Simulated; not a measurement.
Problem. Spin polarisation of the 4f7 shell in Gd3+. Start: [Xe] 4f(up 3.5, down 3.5); electrons of 4f are moved from spin down to spin up, other shells keep equal spins. Method: scalar-relativistic Kohn-Sham, PBE, spin-polarised, spherical densities, finite nucleus; Fermi nuclear charge, rms radius of each element as measured or else 0.836 A^(1/3) + 0.57 fm; computed with a radial shooting solver on a logarithmic mesh with Libxc functionals. Estimate the energy gained and the exchange splitting at a moment of 7 Bohr magnetons.

Solution. At moment 7 the spin-polarisation energy is -9.477 eV and the 4f exchange splitting 5.406 eV, that is 0.772 eV per Bohr magneton; E = -I m^2/4 would give I = 0.774 eV.

Cost: of two timed runs behind this, the shorter took 0.27 s of wall time and the longer 0.28 s, on one thread (processor not recorded).
